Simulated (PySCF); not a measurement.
Constitutional and geometric isomers with formula CH5NSi2. Gas-phase values, no solvent. One relaxed conformer stands for each flexible species; it need not be the lowest. Strings in code marks are SMILES.

Level of theory: PySCF with B3LYP-D3(BJ)/def2-TZVP. All candidates: neutral, multiplicity 1. B3LYP has the VWN-RPA correlation part, as in Gaussian. Excitations are Tamm–Dancoff values on a coarser integration grid. The basis has no diffuse functions, so Rydberg states are missing or too high.

```json
{
 "S1 excitation (TDA)": "3.30 eV",
 "brightest of the four lowest singlets (TDA)": "5.16 eV",
 "LUMO": "-2.56 eV"
}
```

Q: Name which member has these values.
(A) `[SiH2]=CN=[SiH2]` (Si–C–N–Si torsion 180°)
(B) `N=C=[SiH][SiH3]`
(C) `C1N=[SiH][SiH2]1`
(D) `[H]/N=[SiH]\C=[SiH2]` (N–Si–C–Si torsion 180°)

A: D, `[H]/N=[SiH]\C=[SiH2]` (N–Si–C–Si torsion 180°). The others give `C1N=[SiH][SiH2]1`: 3.08 eV, 4.91 eV, -1.99 eV; `[SiH2]=CN=[SiH2]` (Si–C–N–Si torsion 180°): 3.05 eV, 3.59 eV, -2.33 eV; `N=C=[SiH][SiH3]`: 3.37 eV, 4.33 eV, -2.03 eV
